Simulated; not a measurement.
Reactions of `[CH3][AlH][CH2]Br`.

Program: an electronic-structure code. Geometries: PBE0-D4/def2-TZVP. ΔE: electronic, gas phase. CBS: MP2 limit from def2 TZ/QZ plus the TZ coupled-cluster correction, frozen cores. This one scheme is used for every species. Functionals use def2-TZVPP. Triplets are unrestricted, without spin–orbit coupling. Elements past krypton have def2 core potentials. For Br, I, In outer-core shells are correlated without core-valence functions, which leaves a few kJ/mol of doubt a bond. Scalar relativity is left out up to krypton. One conformer a species, not always the lowest. Close contacts that the SMILES don't draw, and that count in the energies: Br···B 2.32 Å in `BCBr`; Br···In 3.07 Å in `[CH3][InH][CH2]Br`.

| reaction | CCSD(T)/CBS(def2) (kJ/mol) |
| --- | --- |
| `[CH3][AlH][CH2]Br` + HI → `BrCI` + `[CH3][AlH2]` | 59 |
| `[CH3][AlH][CH2]Br` + `B[SiH2]C` → `[CH3][AlH][SiH2]C` + `BCBr` | -43 |
| `[CH3][AlH][CH2]Br` + `BS[SiH3]` → `[CH3][AlH][S][SiH3]` + `BCBr` | -59 |
| `[CH3][AlH][CH2]Br` + `[CH3][InH][O][SiH3]` → `[CH3][AlH][O][SiH3]` + `[CH3][InH][CH2]Br` | ? |
| `[CH3][AlH][CH2]Br` → `[CH3][AlH][Br]` + `[CH2]` (triplet) | 245 |
| `[CH3][AlH][CH2]Br` + HBr → `[CH3][AlH][Br]` + `CBr` | -175 |
| `[CH3][AlH][CH2]Br` + `C[SiH2]F` → `[CH3][AlH][CH2][SiH2]F` + `CBr` | -16 |
| `[CH3][AlH][CH2]Br` → `C[CH2][AlH][Br]` | ? |
| `[CH3][AlH][CH2]Br` + H–F → `[CH3][AlH][CH2]F` + HBr | ? |
| `[CH3][AlH][CH2]Br` + `FCS` → `[CH3][AlH][S]CF` + `CBr` | -118 |

Problem. Fill in the missing values. (Estimate.)

Solution. The program gave: `[CH3][AlH][CH2]Br` + `[CH3][InH][O][SiH3]` → `[CH3][AlH][O][SiH3]` + `[CH3][InH][CH2]Br`: -87.4 kJ/mol; `[CH3][AlH][CH2]Br` → `C[CH2][AlH][Br]`: -174.5 kJ/mol; `[CH3][AlH][CH2]Br` + H–F → `[CH3][AlH][CH2]F` + HBr: +67.3 kJ/mol.

Largest T1 diagnostic: 0.014, for `BS[SiH3]`.

Wall times of runs on species here (2 to 13 atoms): PBE0-D4/def2-TZVPP single point (23 runs), 0.15 to 6.5 s each on 2 to 4 threads; PBE0-D4/def2-TZVP vibrational analysis (18 runs), 1.2 s to 3.6 min each on 2 to 4 threads, plus one NVIDIA H100 GPU for one of the runs. They ran on various AMD EPYC, Arm Neoverse and Intel Xeon processors (where recorded). Some hosts and some GPUs were shared, and the program was a development build.
